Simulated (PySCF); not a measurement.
Species: C₆H₁₂P₂.
Numbering: `[CH3:1][C:2]#[C:3][P:4]([CH2:5][CH3:6])[CH2:7][PH2:8]` (hydrogens: H9, H10, H11 on C1; H12, H13 on C5; H14, H15, H16 on C6; H17, H18 on C7; H19, H20 on P8)

The same species was optimised twice, with GFN2-xTB and with PBE0-D3(BJ)/def2-SVP (PySCF), and the same property calculations (PySCF, gas phase) were run on both structures.

```
     coordinate  GFN2-xTB  PBE0-D3(BJ)/def2-SVP  change
      P4–C7 (Å)     1.872                 1.857  -0.015
      C2≡C3 (Å)     1.205                 1.219  +0.014
      C3–P4 (Å)     1.765                 1.771  +0.006
      C1–C2 (Å)     1.445                 1.452  +0.007
      P4–C5 (Å)     1.868                 1.864  -0.004
      C7–P8 (Å)     1.858                 1.861  +0.003
      C5–C6 (Å)     1.522                 1.520  -0.002
   C5–P4–C7 (°)      96.9                 100.2    +3.3
   C3–P4–C7 (°)      97.0                 100.1    +3.1
   P4–C7–P8 (°)     113.1                 116.0    +2.9
   C1–C2–C3 (°)     177.1                 179.4    +2.3
   C3–P4–C5 (°)      97.6                  99.8    +2.2
   P4–C5–C6 (°)     111.0                 112.5    +1.5
   C2–C3–P4 (°)     174.1                 174.5    +0.4
C3–P4–C5–C6 (°)       -72                   -70      +2
C3–P4–C7–P8 (°)        76                    69      -7
```

Rotational constants: A = 1320, B = 1008, C = 612.7 MHz (GFN2-xTB) against A = 1297, B = 985.3, C = 594.9 MHz (PBE0-D3(BJ)/def2-SVP). Point groups within 0.08 Å: C1 and C1. Atoms that the bonding makes alike are paired by their places after alignment.

On the GFN2-xTB structure: HOMO (eV) -6.61 [PBE0/pcSseg-1]; LUMO (eV) 0.05 [PBE0/pcSseg-1]; dipole (D) 2.11 [PBE0/pcSseg-1]; GIAO shielding of C1 (ppm) 180.8 [PBE0/pcSseg-1]; GIAO shielding of C2 (ppm) 76.3 [PBE0/pcSseg-1]; GIAO shielding of C3 (ppm) 99.5 [PBE0/pcSseg-1]; GIAO shielding of P4 (ppm) 370.5 [PBE0/pcSseg-1]; GIAO shielding of C5 (ppm) 153.3 [PBE0/pcSseg-1]; GIAO shielding of C6 (ppm) 173.8 [PBE0/pcSseg-1]; GIAO shielding of C7 (ppm) 166.8 [PBE0/pcSseg-1]; GIAO shielding of P8 (ppm) 495.9 [PBE0/pcSseg-1].

Task: What do these properties become on the PBE0-D3(BJ)/def2-SVP structure?

Result: 
```
                                    property          level  on GFN2-xTB  on PBE0-D3(BJ)/def2-SVP  change
                                   HOMO (eV)  PBE0/pcSseg-1        -6.61                    -6.42   +0.19
                                   LUMO (eV)  PBE0/pcSseg-1         0.05                     0.04   -0.01
                                  dipole (D)  PBE0/pcSseg-1         2.11                     2.07   -0.04
energy, GFN2-xTB geometry as zero (kcal/mol)  PBE0/pcSseg-1          0.0                     -2.0    -2.0
                  GIAO shielding of C1 (ppm)  PBE0/pcSseg-1        180.8                    178.4    -2.4
                  GIAO shielding of C2 (ppm)  PBE0/pcSseg-1         76.3                     72.9    -3.4
                  GIAO shielding of C3 (ppm)  PBE0/pcSseg-1         99.5                    100.2    +0.7
                  GIAO shielding of P4 (ppm)  PBE0/pcSseg-1        370.5                    356.7   -13.8
                  GIAO shielding of C5 (ppm)  PBE0/pcSseg-1        153.3                    154.3    +1.0
                  GIAO shielding of C6 (ppm)  PBE0/pcSseg-1        173.8                    172.3    -1.5
                  GIAO shielding of C7 (ppm)  PBE0/pcSseg-1        166.8                    168.1    +1.3
                  GIAO shielding of P8 (ppm)  PBE0/pcSseg-1        495.9                    483.6   -12.3
```

The heavy atoms differ by 0.055 Å rms after alignment (one structure mirrored). Among bonds between heavy atoms C2≡C3 and P4–C7 change most and about equally (-0.015 to +0.014 Å). Changes are differences of the printed values. Neither structure is proved a minimum here.

The values belong to the conformer `[CH3:1][C:2]#[C:3][P:4]([CH2:5][CH3:6])[CH2:7][PH2:8]`: C3–P4–C5–C6 -70°, C3–P4–C7–P8 69°, H–P8–C7–P4 44°, H–P8–C7–P4 -50°.

Wall-clock times with 20 atoms in the input: PBE0/pcSseg-1 NMR shielding (2 runs), 38 to 42 s each; PBE0-D3(BJ)/def2-SVP geometry optimisation, 2 min. They ran on one thread of Arm Neoverse V1 or Arm Neoverse V2. This isn't a like-for-like benchmark. The hosts were shared, so the times are rough.
